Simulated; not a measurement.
Exchange-correlation energy per electron (eV) across the periodic table, ions of charge +3 in their NIST ground configurations, period by period with the f blocks last; some elements are not shown. Method: scalar-relativistic Kohn-Sham, PBE, spin-polarised, spherical densities, finite nucleus; open shells are filled with parallel spins first (spin-orbit coupling, left out, can overturn this in heavy ions); Fermi nuclear charge, rms radius of each element as measured or else 0.836 A^(1/3) + 0.57 fm; computed with a radial shooting solver on a logarithmic mesh with Libxc functionals.

B -39.30  C -35.84  N -35.25  O -36.43  F -38.54  Ne -41.21
Mg -45.43  Al -48.21  Si -49.03  P -49.95  S -51.01  Cl -52.24  Ar -53.61
K -54.78  Ca -56.11  Sc -57.55  Ti -58.86  V -60.26  Cr -61.74  Mn -63.29  Fe -64.91  Co -66.31  Ni -67.79  Cu -69.34  Zn -70.95  Ga -72.62  Ge -73.84  As -75.03  Se -76.20  Br -77.40  Kr -78.62
Rb -79.76  Sr -80.93  Zr -83.24  Nb -84.38  Mo -85.54  Tc -86.74  Ru -87.96  Rh -89.09  Pd -90.26  Ag -91.45  Cd -92.68  In -93.92  Sn -94.96  Sb -95.98  Te -96.98  I -97.99  Xe -99.02
Cs -100.0  Ba -101.0  Lu -119.8  Hf -121.0  Ta -122.2  W -123.4  Re -124.6  Os -125.8  Ir -126.9  Pt -128.1  Au -129.3  Hg -130.5  Tl -131.7  Pb -132.8  Bi -133.9  Po -135.0  At -136.1  Rn -137.2
Fr -138.3  Ra -139.4  Lr -158.2  Rf -159.4  Db -160.8  Sg -162.1  Bh -163.4  Hs -164.7
La -102.0  Ce -103.2  Pr -104.4  Nd -105.6  Pm -106.9  Sm -108.1  Eu -109.4  Gd -110.8  Tb -112.0  Dy -113.2  Ho -114.5  Er -115.8  Tm -117.1  Yb -118.5
Ac -140.5  Th -141.7  Pa -142.8  U -144.0  Np -145.3  Pu -146.5  Am -147.8  Cm -149.0  Bk -150.3  Cf -151.5  Es -152.8  Fm -154.1  Md -155.5  No -156.8

Run times: 102 timed runs behind this took 0.09 to 5.2 s of wall time each (median 0.36 s), on one thread (processor not recorded).
